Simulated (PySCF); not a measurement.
Delta-SCF ions had no search for a lower state. Excitations are Tamm–Dancoff values on a coarser integration grid. The basis has no diffuse functions, so Rydberg states are missing or too high.

Cartesian coordinates (Å):
SMILES: O=C[C@@H]1C[C@H]2CC[C@@H]1C2
```xyz
21

O      2.8182    -1.3803    -0.3865
C      2.4471    -0.4847     0.3221
C      1.1818     0.3110     0.1306
C      0.2515     0.2092     1.3818
C     -1.0593    -0.3270     0.7826
C     -1.7006     0.7883    -0.0626
C     -0.7710     0.8676    -1.3073
C      0.2953    -0.2007    -1.0155
C     -0.5355    -1.2786    -0.3028
H      3.0521    -0.1808     1.2174
H      1.5022     1.3547    -0.0328
H      0.6589    -0.4966     2.1237
H      0.1168     1.1733     1.8916
H     -1.7348    -0.7639     1.5309
H     -2.7271     0.5161    -0.3486
H     -1.7608     1.7383     0.4888
H     -1.3184     0.6223    -2.2289
H     -0.3302     1.8654    -1.4496
H      0.8727    -0.5319    -1.8869
H     -1.3329    -1.6957    -0.9363
H      0.0740    -2.1060     0.0883
```
Charge 0, multiplicity 1.

### Question
Predict the S1 excitation (TDA), vertical ionisation energy (Delta-SCF), dipole moment, S1–T1 gap (TDA), HOMO, LUMO, T1 excitation (TDA) and HOMO–LUMO gap from CAM-B3LYP-D3(BJ)/def2-TZVP // CAM-B3LYP-D3(BJ)/def2-SVP run with PySCF.

### Answer

The S1 excitation (TDA) is 4.39 eV and the vertical ionisation energy (Delta-SCF) is 9.57 eV. The dipole moment comes out as 2.74 D. The S1–T1 gap (TDA) is 0.62 eV, the HOMO comes out as -8.72 eV and the LUMO is 0.63 eV. The T1 excitation (TDA) comes out as 3.77 eV. The HOMO–LUMO gap comes out as 9.35 eV.
